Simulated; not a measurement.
Values are calculated unless marked as measured or tabulated.
Effect of the nuclear size on neutral flerovium, [Rn] 5f14 6d10 7s2 7p2. Code: a radial shooting solver on a logarithmic mesh with Libxc functionals. Model: Dirac Kohn-Sham, relativistic LDA (MacDonald-Vosko exchange, VWN5 correlation), spin-unpolarised, spherical densities, finite nucleus; open shells fill j = l - 1/2 first; Fermi nuclear charge, rms radius 6.1 fm. The rms radius is varied about that value; shifts are against it.

| rms radius (fm) | total energy shift (eV) | density at nucleus (e/bohr^3) | 1s1/2 shift (meV) | 2s1/2 shift (meV) | 5p1/2 shift (meV) | 6s1/2 shift (meV) | 6p1/2 shift (meV) | 7s1/2 shift (meV) | 7p1/2 shift (meV) |
|---|---|---|---|---|---|---|---|---|---|
| 5.1087 | -997 | 4.868e+07 | -348000 | -76100 | -297 | -398 | -54.0 | -46.0 | 1.35 |
| 5.8778 | -227 | 4.248e+07 | -79300 | -17300 | -67.9 | -90.5 | -12.3 | -10.4 | 0.304 |
| 6.1036 | 0 | 4.095e+07 | 0.000 | 0.000 | 0.000 | 0.000 | 0.000 | 0.000 | 0.000 |
| 6.5186 | 418 | 3.842e+07 | 146000 | 31800 | 125 | 166 | 22.8 | 19.2 | -0.557 |
| 6.7445 | 646 | 3.716e+07 | 226000 | 49100 | 194 | 257 | 35.3 | 29.6 | -0.859 |

Slopes of the eigenvalues against <r^2> in GHz/fm^2, as finite differences over the two radii next to the reference (eigenvalue slopes, not the field-shift constants of lines): 1s1/2 6860000, 2s1/2 1490000, 5p1/2 5890, 6s1/2 7820, 6p1/2 1070, 7s1/2 901, 7p1/2 -26.2.

Run times: 5 timed runs behind this needed 0.31 to 0.33 s of wall time each (median 0.31 s), on one thread (processor not recorded).
